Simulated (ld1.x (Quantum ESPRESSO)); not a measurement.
## Pseudopotential generation for einsteinium (Es): RRKJ, LDA (PZ), scalar-relativistic.

ld1.x (Quantum ESPRESSO) 7.5 input, shortened:

```
&input
   title='Es', zed=99., rel=1, dft='PZ', iswitch=3,
   config='[Rn] 5f10.5 6d0.5 7s2 7p0'
 /
 &inputp
   pseudotype=2, tm=.false., rho0=0.001, lloc=-1, rcloc=2.80,
   nlcc=.false.
 /
4
6S  1  0   2.00   0.00  1.60  1.60  0.0
6P  2  1   6.00   0.00  2.75  2.75  0.0
6D  3  2   0.50   0.00  2.95  2.95  0.0
5F  4  3  10.50   0.00  1.40  1.40  0.0
 &test
   configts(1)='5f10.5 6s2 6p6 6d0.5 7s2 7p0'
 /
```

Occupied shells without a wave of their own: 7s. They enter only through the test configuration that unscreens the potential.

All-electron outer shells of the reference configuration (LDA (PZ), scalar-relativistic, ld1.x):

```csv
shell,level (eV),outermost node (bohr),outermost maximum (bohr)
5p,-274.91,0.36,0.62
5d,-134.22,0.38,0.69
6s,-60.51,0.67,1.15
6p,-26.37,0.77,1.41
5f,-6.95,0.38,0.84
7s,-4.65,1.52,3.13
6d,-1.38,0.92,2.26
7p,-1.08,1.99,4.79
```

Question: Does the generator finish with these settings?

Answer: No. ld1.x (Quantum ESPRESSO) 7.5 stopped with "run_pseudo: Errors in PS-KS equation": the pseudo-atom solver did not find the valence states with the expected number of nodes, which is the usual sign of a ghost state. Before that it printed "Warning: n=4, l=3 expected 0 nodes, found 1".

Time and hardware: the calculation behind this lasted 0.6 s of wall time on one thread (processor not recorded).
